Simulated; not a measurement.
Consider the redistribution: `[AlH2][SiH2][GeH3]` + `C=C=C([SiH3])[SiH3]` → `C=C=[C]([AlH2])[SiH3]` + `[SiH3][SiH2][GeH3]`.

Calculated with an electronic-structure code (gas phase, PBE0-D4/def2-TZVP geometries, no zero-point term in ΔE). CCSD(T)/CBS adds triple-zeta CCSD(T) − MP2 to the extrapolated MP2 energy (def2 sets, frozen cores). DFT in def2-TZVPP. B3LYP here is the variant with VWN-RPA as its local correlation; programs differ in this. For Ge outer-core shells are correlated without core-valence functions, which leaves a few kJ/mol of doubt a bond. Scalar relativity is left out up to krypton.

```tsv
level	ΔE (kJ/mol)	difference from CCSD(T)/CBS
PBE-D4	-19.6	-0.5
r2SCAN-D4	-22.9	-3.8
PBE0-D4	-19.3	-0.2
B3LYP-D4	-20.8	-1.7
ωB97X-V	-20.4	-1.3
ωB97M-V	-21.8	-2.7
B2PLYP	-21.2	-2.1
PBE	-19.6	-0.5
r2SCAN	-23.0	-3.9
PBE0	-19.3	-0.2
B3LYP	-20.8	-1.7
HF/def2-TZVPP	-18.4	0.7
MP2/def2-TZVPP	-21.5	-2.4
SCS-MP2/def2-TZVPP	-19.7	-0.6
CCSD/def2-TZVPP	-18.1	1.0
CCSD(T)/def2-TZVPP	-18.7	0.4
HF/def2-QZVPP	-18.6	0.5
MP2/def2-QZVPP	-21.8	-2.7
SCS-MP2/def2-QZVPP	-20.0	-0.9
HF/CBS(def2)	-18.6	0.5
MP2/CBS(def2)	-21.9	-2.8
CCSD/CBS(def2)	-18.6	0.5
CCSD(T)/CBS	-19.1	0
```

Largest T1 diagnostic among the species: 0.013.

CCSD(T)/CBS has its own doubt, a few kJ/mol and more with outer-core shells, so smaller differences from it don't rank the levels.

Wall-clock times of runs on species here (10 to 13 atoms): PBE-D4/def2-TZVPP single point (4 runs), 2.2 to 3.3 s each; B3LYP-D4/def2-TZVPP single point (4 runs), 4.4 to 6.5 s each; MP2/def2-QZVPP single point (4 runs), 19 to 30 s each; PBE0-D4/def2-TZVP vibrational analysis (3 runs), 1.8 to 3.4 min each. They ran on 2 to 4 threads of Arm Neoverse V2. The hosts were shared with other jobs. The program was a development build.
